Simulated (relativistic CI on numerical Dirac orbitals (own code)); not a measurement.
# Fr⁶³⁺: sensitivity of the levels to the model

Base calculation: Dirac-Coulomb-Breit CI, separate exchange-only KLI orbitals for each configuration, a model potential for QED, unscaled Slater integrals.

CI space (outside the closed core [Ne]): 3s2 3p6 3d6, 3s2 3p5 3d7, 3s2 3p4 3d8, 3s 3p6 3d7, 3p6 3d8, 3s 3p5 3d8, 3s2 3p6 3d5 4s, 3s2 3p6 3d5 4p, 3s2 3p4 3d7 4s, 3s2 3p6 3d5 4d, 3s2 3p5 3d6 4s, 3s2 3p6 3d5 4f, 3s2 3p6 3d4 4s2, 3s 3p6 3d6 4s, 3p6 3d7 4s, 3s2 3p6 3d5 5s. Levels of other configurations are missing.

Variants: (1) QED terms removed; (2) configuration mixing switched off. Shifts of the energy above 3s2 3p6 3d6 3F_4, in eV, for the lowest level and the first level of each name with at least 55 % of one term (blank where a level changes its place among those of its configuration and J or its character, or is not in the variant):

```
            Level     Base    Δ(1)    Δ(2)
 3s2 3p6 3d6 3F_4    0.000   0.000   0.000
 3s2 3p6 3d6 3P_0   34.878  -0.002  +1.984
 3s2 3p6 3d6 5D_3  143.298  -0.364  -0.471
 3s2 3p6 3d6 3H_6  152.917  -0.364  -1.301
 3s2 3p6 3d6 3G_5  153.316  -0.362  -0.926
 3s2 3p6 3d6 3P_1  184.115  -0.359  +0.851
 3s2 3p6 3d6 3F_3  185.041  -0.357  +0.640
 3s2 3p6 3d6 5D_2  292.579  -0.724  -0.375
 3s2 3p6 3d6 5D_0  295.825  -0.722  -0.191
 3s2 3p6 3d6 3H_5  304.291  -0.725  -1.120
 3s2 3p6 3d6 1I_6  307.716  -0.725  -1.456
 3s2 3p6 3d6 1S_0  385.544  -0.712  +2.397
3s2 3p5 3d7 5G°_6  545.581  +1.320  -1.750
3s2 3p5 3d7 3P°_0  559.591  +1.330  -0.447
```

At this charge energies of transitions that change n are usually good to better than 1 %, and those within a shell (Δn = 0) to a few per cent.

Ionisation energy from the two ground configurations alone: base 7013.08 eV. The NIST ASD value (theoretical) is 7013 eV.

LS names give the leading component of a level, which can be under half, so a name can repeat, a term be missing and a line seem to break the LS rules.

Timing: 3 timed runs behind this took 1.3 to 1.9 s of wall time each, on one thread (processor not recorded).
